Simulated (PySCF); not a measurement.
Computed properties of TiCl₂O, SMILES [O]=[Ti]([Cl])[Cl], multiplicity 1

TiCl2O, SMILES [Ti](=[O])([Cl])[Cl], multiplicity 1. Coordinates come from a ωB97X-D3(BJ)/def2-SVP optimisation. The multiplicity is an assumed one; other spin states were not compared. The isomer is the one that the SMILES or the coordinates give; other isomers of the formula were not compared. Other conformers were not sampled. All values are computed for the isolated molecule unless a solvent is named; none is compared with measurement here.

**Structure.** The optimised structure has C2v symmetry. All 6 harmonic modes at ωB97X-D3(BJ)/def2-SVP (PySCF) are real, so it is a minimum. With heavy atoms numbered as in [Ti:1]([Cl:2])([Cl:3])=[O:4], the shortest bond between them is Ti1–O4 at 1.562 Å and the longest Ti1–Cl3 at 2.214 Å.

**Vibrations.** The strongest infrared lines (harmonic, unscaled, degenerate partners summed) lie at 1186 cm⁻¹ (244 km/mol, O 74 %, Ti 26 %), 539 cm⁻¹ (199 km/mol, Ti 61 %, Cl 36 %), 41 cm⁻¹ (78 km/mol, Ti 59 %, O 25 %, Cl 16 %). The softest mode is at 41 cm⁻¹ and the zero-point energy is 3.6 kcal/mol.

**Electronic structure.** r2SCAN/def2-TZVPD (PySCF) places the frontier levels at -8.30 and -4.76 eV, a gap of 3.54 eV, and gives a dipole moment of 0.57 D and a mean polarisability of 64.1 bohr³. PBE/def2-TZVPD (PySCF) at the same geometry gives -7.94 and -4.87 eV, so its gap is 0.47 eV narrower. An orbital gap is neither the optical nor the fundamental gap.

**Excitations.** TDA-ωB97X/def2-SVPD (PySCF) has S1 at 4.18 eV (296 nm, f = 0.001, dark); the most intense of the 10 singlets computed lies at 5.38 eV (f = 0.05). T1 (TDA) is at 4.12 eV, 0.06 eV under S1. TDA-PBE/def2-SVPD (PySCF) puts S1 at 3.06 eV. With TDA-ωB97X no vertical singlet excitation falls in the visible range (under 3.1 eV), while the TDA-PBE S1 lies just inside it.
